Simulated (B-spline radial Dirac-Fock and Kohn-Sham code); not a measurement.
## Form factor and incoherent scattering function of Bh⁶²⁺

System: the Bh⁶²⁺ ion, configuration 1s2 2s2 2p6 3s2 3p6 3d10 4s2 4p6 4d9 (predicted ground configuration).

Level of theory: Dirac-Fock orbitals of the configuration average with a finite nucleus; an atomic code on a B-spline grid. f₀ is the Fourier transform of the spherical electron density, S the Waller-Hartree incoherent function, and s = sin θ/λ. The electron scattering factor follows from the Mott-Bethe formula f_e = 0.023934 Å⁻¹·(Z − f₀)/s².

```tsv
s (Å⁻¹)	f₀	S	f_e (Å)
0	45.000	0.000	–
0.05	44.972	0.024	593.833
0.1	44.888	0.094	148.660
0.15	44.748	0.211	66.220
0.2	44.553	0.374	37.365
0.25	44.304	0.580	24.009
0.3	44.003	0.827	16.753
0.35	43.652	1.114	12.377
0.4	43.252	1.438	9.536
0.45	42.806	1.796	7.587
0.5	42.316	2.185	6.193
0.6	41.216	3.042	4.374
0.7	39.976	3.984	3.274
0.8	38.620	4.986	2.557
0.9	37.176	6.025	2.063
1	35.671	7.079	1.707
1.1	34.131	8.134	1.441
1.2	32.580	9.176	1.237
1.4	29.533	11.193	0.946
1.6	26.679	13.101	0.751
1.8	24.116	14.901	0.612
2	21.893	16.606	0.509
2.5	17.782	20.485	0.342
3	15.186	23.755	0.244
3.5	13.318	26.373	0.183
4	11.695	28.454	0.143
5	8.811	31.645	0.094
6	6.743	34.098	0.067
```

f₀ starts at the number of electrons, 45, and has fallen to half at s ≈ 1.95 Å⁻¹. The sum of ⟨r²⟩ over the electrons is 1.529 bohr². For an ion f_e diverges as s goes to zero, because of the net charge.

Values without a named source are computed, but for edge energies of neutral atoms, which are taken from tables.
